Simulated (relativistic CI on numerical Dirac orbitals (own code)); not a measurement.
# Pu XVII: what numerical and physical settings do to a radial Dirac CI calculation

Reference input:

```
atom Pu  Z=94  charge=16  electrons=78
nucleus A=244  rms_radius_fm=5.8948
hamiltonian dirac-coulomb  breit=on  qed=on  c_scale=1
orbitals kli  potential=per-configuration
slater_scale 1
correlation none
mixing on
grid step=0.0125 r_max=15.3
scf mixing=0.4 start=green max_iterations=150 tolerance=2e-08 node_fill=0.05
configurations
  [Xe] 4f14 5d10
  [Xe] 4f14 5d9 5f
  [Xe] 4f14 5d9 6s
end
```

Computed lowest total energy -29516.55636 Ha, first excitation 722386.7 cm⁻¹, 36 SCF steps. Runs with settings changed; * marks those that are bad on purpose:

| Changed | Outcome | Lowest level | ΔE (Ha) | First excitation (cm⁻¹) | SCF steps | Message |
| --- | --- | --- | --- | --- | --- | --- |
| SCF mixing 0.9, start potential bare | converged | 5d10 1S_0 | 1.93e-09 | 722386.7 | 30 |  |
| Breit term off | converged | 5d10 1S_0 | -40.6 | 721355.7 | 36 |  |
| QED terms off, SCF tolerance 1e-10 | converged | 5d10 1S_0 | -28.7 | 720202.1 | 39 |  |
| configuration list: no such shell * | refused |  |  |  | 0 | configuration [Xe] 4f14 5d9 2d: l must be smaller than n |
| grid step 0.08 * | converged | 5d10 1S_0 | 0.0122 | 722484.0 | 36 |  |
